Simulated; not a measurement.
The numbers below are computed, except where a source is named.
Am XXXV, 61 electrons, occupied as [Kr] 4d10 4f14 5s1.

Level of theory: Dirac Kohn-Sham, PBE, spin-unpolarised, spherical densities, finite nucleus; Fermi nuclear charge, rms radius 5.9048 fm (a radial shooting solver on a logarithmic mesh with Libxc functionals).

Energy parts (hartree):
part                       energy
total                 -29945.3257
kinetic                37371.1179
electron-nucleus      -75441.3868
Hartree                 8591.5829
exchange-correlation    -466.6398

Orbitals (lengths in bohr, moments of r in powers of bohr; <r^-3> diverges for s and p1/2):
| orbital | occ. | eigenvalue (hartree) | <1/r> | <r^-3> | small-component weight |
|---|---|---|---|---|---|
| 1s1/2 | 2 | -4636.611 | 129.8 | - | 1.37e-01 |
| 2s1/2 | 2 | -908.4421 | 33.08 | - | 3.26e-02 |
| 2p1/2 | 2 | -879.5627 | 33.09 | - | 3.28e-02 |
| 2p3/2 | 4 | -714.2292 | 23.67 | 39780 | 2.73e-02 |
| 3s1/2 | 2 | -259.8741 | 12.02 | - | 1.13e-02 |
| 3p1/2 | 2 | -246.4915 | 11.94 | - | 1.13e-02 |
| 3p3/2 | 4 | -207.9262 | 9.441 | 10050 | 9.65e-03 |
| 3d3/2 | 4 | -186.6229 | 9.346 | 1798 | 9.54e-03 |
| 3d5/2 | 6 | -178.9161 | 8.859 | 1357 | 9.15e-03 |
| 4s1/2 | 2 | -94.34945 | 5.208 | - | 4.22e-03 |
| 4p1/2 | 2 | -88.18805 | 5.107 | - | 4.13e-03 |
| 4p3/2 | 4 | -77.70532 | 4.258 | 2785 | 3.54e-03 |
| 4d3/2 | 4 | -67.86270 | 4.096 | 475.3 | 3.34e-03 |
| 4d5/2 | 6 | -65.91453 | 3.928 | 350.0 | 3.20e-03 |
| 4f5/2 | 6 | -53.00869 | 3.702 | 90.39 | 2.88e-03 |
| 4f7/2 | 8 | -52.46724 | 3.640 | 84.43 | 2.83e-03 |
| 5s1/2 | 1 | -46.22014 | 2.591 | - | 1.74e-03 |
| 5p1/2 | 0 | -43.52404 | 2.516 | - | 1.68e-03 |
| 5p3/2 | 0 | -40.05750 | 2.220 | 954.6 | 1.51e-03 |
| 6s1/2 | 0 | -27.83375 | 1.579 | - | 9.72e-04 |

The highest occupied level is 5s1/2 at -1257.7 eV. The electron density at the nucleus is 7.873e+06 e/bohr^3. The density falls to 0.001 e/bohr^3 at r = 1.19 bohr. For comparison, the ionisation energy in NIST's Atomic Spectra Database is 1280 eV (theoretical). In exact Kohn-Sham theory the highest level is minus the ionisation energy; the functional's error, spin-orbit coupling or QED terms that a run lacks, the filling of open shells and the uncertainty of a tabulated value can all part the two. Summed over all electrons, <r^2> = 4.620 bohr^2, which gives a Langevin (diamagnetic) susceptibility term of -3.66 x 10^-6 cm^3/mol.

Beside tabulated values, note that spin-unpolarised runs miss the spin-polarisation part of the exchange energy of open shells.

Run time: the calculation behind this took 0.17 s (wall time) on one thread (processor not recorded).
